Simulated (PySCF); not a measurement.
## Shieldings and the share of exact exchange

Molecule: SMILES C=[CH][AlH2-][AsH3+], C₂H₈AlAs.

Cartesian coordinates in Å; atom numbers follow the order of the lines, from 1:
```xyz
12

C     1.940   -0.843   -0.455
C     1.340   -0.293    0.614
Al    0.261    1.352    0.484
As   -1.954   -0.018    0.053
H     2.541   -1.761   -0.399
H     1.868   -0.392   -1.454
H     1.482   -0.822    1.569
H     0.300    2.122   -0.920
H    -0.188    2.118    1.815
H    -1.924   -0.916   -1.161
H    -3.350    0.535   -0.148
H    -2.314   -1.083    1.064
```

GIAO shieldings (ppm, equivalent atoms averaged) in PySCF on the PBE0-D3(BJ)/def2-SVP geometry, basis pcSseg-2, gas phase, non-relativistic:

```tsv
functional	exact exchange (%)	σ(C1)	σ(Al3)
BLYP	0	25.9	407.1
BP86	0	28.4	414.0
PBE	0	28.1	414.3
PBE0	25	31.4	429.0
mPW1PW91	25	31.0	428.9
BHandHLYP	50	32.8	435.5
HF	100	42.2	467.9
```

Q: Fit each shielding as a line in the percentage of exact exchange.

A: σ(C1) = 27.3 + 0.14 x (rms 1.0 ppm); σ(Al3) = 412.5 + 0.55 x (rms 3.2 ppm). The functionals also differ in their semilocal parts, which the line can't hold; Hartree–Fock has no correlation at all.

Q: What does the line predict for B3LYP (20 %), and what does the run give?

A: σ(C1): 30.1 predicted, 28.3 computed; σ(Al3): 423.5 predicted, 418.6 computed ppm.

Time and hardware: 8 timed runs behind this (inputs of 12 atoms) took 28 to 53 s of wall time each (median 35 s), on one thread of Arm Neoverse V1 or Arm Neoverse V2 (where recorded). For example: mPW1PW91/pcSseg-2 NMR shielding, 28 s; HF/pcSseg-2 NMR shielding, 30 s; BP86/pcSseg-2 NMR shielding, 49 s; BLYP/pcSseg-2 NMR shielding, 53 s. This isn't a like-for-like benchmark. Some hosts were shared with other jobs, which can slow a run.
